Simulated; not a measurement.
Results at the PBE0-D4/def2-TZVP geometry: size of the dipole moment (PBE/def2-TZVPP) 0.86 D; HOMO–LUMO gap (B3LYP/def2-TZVPP) 4.66 eV; HOMO–LUMO gap (PBE/def2-TZVPP) 3.02 eV.

Each molecule was computed in one conformer, which needn't be the lowest.

(1) Which molecule gave them?
A. `CSC=S`
B. `[OH][AlH][CH2]N[SiH3]`
C. `N[SiH2]N[CH2][AlH2]`
D. `NC(O)BF`

Results:

(1) C. The others give `NC(O)BF`: 1.94, 6.20, 4.27; `[OH][AlH][CH2]N[SiH3]`: 3.13, 5.95, 4.19; `CSC=S`: 3.93, 3.97, 2.36.

B3LYP here is the variant with VWN-RPA as its local correlation; programs differ in this.

Wall time of a run on species here: PBE0-D4/def2-TZVP vibrational analysis, 2 min. It ran on 2 threads of Arm Neoverse V1. Shared host; development build.
